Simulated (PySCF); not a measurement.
Molecule: `CC[AsH2+][GaH3-]`, C₂H₁₀AsGa.

Geometry (Å), atoms numbered from 1 in this order:
```xyz
14

C    -2.1352   -0.1710    0.3958
C    -0.6987    0.3292    0.2916
As    0.5548   -0.9432   -0.5329
Ga    2.6274    0.7121   -0.2743
H    -2.5347   -0.3949   -0.5945
H    -2.1805   -1.0811    0.9962
H    -2.7720    0.5800    0.8613
H    -0.3028    0.5715    1.2856
H    -0.6548    1.2536   -0.2975
H    -0.3137   -1.3310   -1.6907
H     0.1089   -2.1540    0.2291
H     2.4844    0.8008    1.2780
H     1.9520    1.8408   -1.1158
H     3.8642   -0.0132   -0.8641
```

Frames of a GFN2-xTB Langevin trajectory at 300 K; GIAO PBE0/pcSseg-1 shieldings in PySCF 2.14, gas phase, non-relativistic; equivalent atoms averaged within each frame.

δ = σ(ref) − σ, references computed at the same level: 13C (186.93 ppm) and 1H (31.72 ppm) against TMS; 75As (1988.70 ppm) vs AsH3. The references are static minima.

Question: How do the shifts (ppm) fluctuate along the trajectory?

Answer: 
```tsv
time (fs)	C1	C2	As3	H10/H11	H12/H13/H14	H8/H9	H5/H6/H7
optimised geometry	22.1	21.4	393	3.51	4.60	1.96	1.53
250	20.4	14.3	501	4.58	4.05	1.75	1.68
425	17.7	30.4	374	3.18	4.68	2.43	1.20
625	18.2	24.0	391	3.43	6.10	2.28	1.27
800	25.5	29.7	433	4.00	4.98	2.45	1.74
1000	18.1	28.0	387	3.34	5.12	2.79	1.11
mean of frames	20.0	25.3	417	3.71	4.99	2.34	1.40
standard deviation	3.3	6.6	52	0.58	0.75	0.38	0.29
```

5 frames give an uncertainty of the mean of about the standard deviation over 2.2 at best, since frames this close in time may not be independent; classical motion lacks zero-point vibration, and the reference would need the same averaging.

Timing: 6 timed runs behind this (PBE0/pcSseg-1 NMR shielding; inputs of 14 atoms) took 29 s to 2.4 min of wall time each (median 29 s), on one thread of Arm Neoverse N1 or Intel Xeon at 2.5 GHz. The hosts were shared with other jobs, which can slow a run.
